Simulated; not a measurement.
All-electron atom: neutral oganesson in [Rn] 5f14 6d10 7s2 7p6 (a chosen configuration; the ground configuration is not known).

Calculated with a radial shooting solver on a logarithmic mesh with Libxc functionals: Dirac Kohn-Sham, PBE, spin-unpolarised, spherical densities, finite nucleus; Fermi nuclear charge, rms radius 6.14 fm (estimated from 0.836 A^(1/3) + 0.57 fm).

Energy parts (hartree):
total: -54842.3629
kinetic: 83817.7340
electron-nucleus: -156970.6915
Hartree: 19096.1360
exchange-correlation: -785.5413

Orbitals (lengths in bohr, moments of r in powers of bohr; r(max) is where P^2 peaks; r(90%) holds 90 % of the orbital's charge):
| orbital | occ. | eigenvalue (hartree) | r(max) | r(90%) | small-component weight |
|---|---|---|---|---|---|
| 1s1/2 | 2 | -8141.926 | 0.004508 | 0.0171 | 2.36e-01 |
| 2s1/2 | 2 | -1700.465 | 0.03106 | 0.0590 | 5.92e-02 |
| 2p1/2 | 2 | -1668.028 | 0.01922 | 0.0489 | 6.05e-02 |
| 2p3/2 | 4 | -1125.071 | 0.03246 | 0.0685 | 4.34e-02 |
| 3s1/2 | 2 | -461.7756 | 0.09047 | 0.145 | 2.09e-02 |
| 3p1/2 | 2 | -443.6588 | 0.08143 | 0.137 | 2.11e-02 |
| 3p3/2 | 4 | -311.1359 | 0.1069 | 0.172 | 1.60e-02 |
| 3d3/2 | 4 | -280.5377 | 0.08035 | 0.152 | 1.60e-02 |
| 3d5/2 | 6 | -259.6026 | 0.08634 | 0.161 | 1.50e-02 |
| 4s1/2 | 2 | -135.9150 | 0.2010 | 0.299 | 8.25e-03 |
| 4p1/2 | 2 | -126.5131 | 0.1945 | 0.295 | 8.24e-03 |
| 4p3/2 | 4 | -88.07724 | 0.2405 | 0.359 | 6.28e-03 |
| 4d3/2 | 4 | -73.00096 | 0.2265 | 0.354 | 6.04e-03 |
| 4d5/2 | 6 | -67.20099 | 0.2378 | 0.370 | 5.67e-03 |
| 4f5/2 | 6 | -47.50885 | 0.1928 | 0.350 | 5.30e-03 |
| 4f7/2 | 8 | -45.77320 | 0.1975 | 0.357 | 5.15e-03 |
| 5s1/2 | 2 | -37.53802 | 0.3980 | 0.574 | 3.23e-03 |
| 5p1/2 | 2 | -33.13260 | 0.3989 | 0.583 | 3.14e-03 |
| 5p3/2 | 4 | -21.69581 | 0.4832 | 0.706 | 2.33e-03 |
| 5d3/2 | 4 | -15.16299 | 0.4949 | 0.750 | 2.08e-03 |
| 5d5/2 | 6 | -13.61546 | 0.5173 | 0.785 | 1.93e-03 |
| 6s1/2 | 2 | -8.01658 | 0.7706 | 1.13 | 1.06e-03 |
| 6p1/2 | 2 | -6.28279 | 0.7984 | 1.19 | 9.65e-04 |
| 5f5/2 | 6 | -5.77365 | 0.5416 | 0.901 | 1.51e-03 |
| 5f7/2 | 8 | -5.41385 | 0.5531 | 0.922 | 1.45e-03 |
| 6p3/2 | 4 | -3.54908 | 0.9831 | 1.49 | 6.41e-04 |
| 6d3/2 | 4 | -1.43938 | 1.118 | 1.83 | 4.46e-04 |
| 6d5/2 | 6 | -1.18405 | 1.180 | 1.96 | 3.95e-04 |
| 7s1/2 | 2 | -0.99179 | 1.628 | 2.58 | 2.26e-04 |
| 7p1/2 | 2 | -0.53766 | 1.810 | 3.04 | 1.66e-04 |
| 7p3/2 | 4 | -0.20190 | 2.456 | 4.44 | 7.66e-05 |

The highest occupied level is 7p3/2 at -5.494 eV. The electron density at the nucleus is 6.103e+07 e/bohr^3.

The calculation behind this needed 0.29 s of wall time on one thread (processor not recorded).
